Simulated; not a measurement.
All-electron atom: the francium ion Fr53+ in [Ar] 3d10 4s2 4p4. Method: non-relativistic Kohn-Sham, TPSS, spin-polarised, spherical densities, point nucleus; open shells are filled with parallel spins first (spin-orbit coupling, left out, can overturn this in heavy ions); meta-GGA in the generalised Kohn-Sham scheme; relativity is left out, which matters for an element this heavy; computed with a radial shooting solver on a logarithmic mesh with Libxc functionals.

Unscreened Slater integrals over Kohn-Sham orbitals (eV). They are taken over the spin-up orbitals. Empty in this configuration: 4d.

F0(4p,4p): 71.535
F2(4p,4p): 37.279
F0(4p,4s): 70.955
G1(4p,4s): 47.512
F0(4p,3d): 90.736
F2(4p,3d): 26.175
G1(4p,3d): 8.4351
G3(4p,3d): 8.5486
F0(4p,4d): 72.940
F2(4p,4d): 37.193
G1(4p,4d): 44.526
G3(4p,4d): 29.026
F0(4s,4s): 70.448
F0(4s,3d): 89.130
G2(4s,3d): 7.9443
F0(4s,4d): 72.310
G2(4s,4d): 33.749
F0(3d,3d): 167.48
F2(3d,3d): 86.491
F4(3d,3d): 55.922
F0(3d,4d): 95.051
F2(3d,4d): 29.286
F4(3d,4d): 14.918
G0(3d,4d): 9.0765
G2(3d,4d): 11.828
G4(3d,4d): 9.4258
F0(4d,4d): 74.773
F2(4d,4d): 38.149
F4(4d,4d): 26.096

Derived for the open shells (J is the average intra-shell exchange parameter used in DFT+U). 4p: J = F2/5 = 7.456 eV.

Run time: the calculation behind this took 0.13 s on one thread (processor not recorded).
